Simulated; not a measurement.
Cl2Ge, singlet, geometry from GFN2-xTB.

The input:
Input:
```yaml
crystal:
  periodic: [false, false, false]
  atoms:
    - {symbol: Ge, position_ang: [-0.00059285, -0.00984996, 0.71845420]}
    - {symbol: Cl, position_ang: [1.03004534, 1.30072876, -0.65763687]}
    - {symbol: Cl, position_ang: [-1.02892939, -1.28218766, -0.69474750]}
basis:
  gaussian:
    orbitals: 6-31G*
hamiltonian:
  xc: {name: B97M-V}
accuracy: high
```

Problem. Give the total energy at the level B97M-V/6-31G* in the program.

Solution. -2996.5450 Eh

Problem. Predict the number of basis functions from B97M-V/6-31G*.

Solution. 73

Problem. Roughly what does it cost on one core?

Solution. roughly 25 core-seconds.
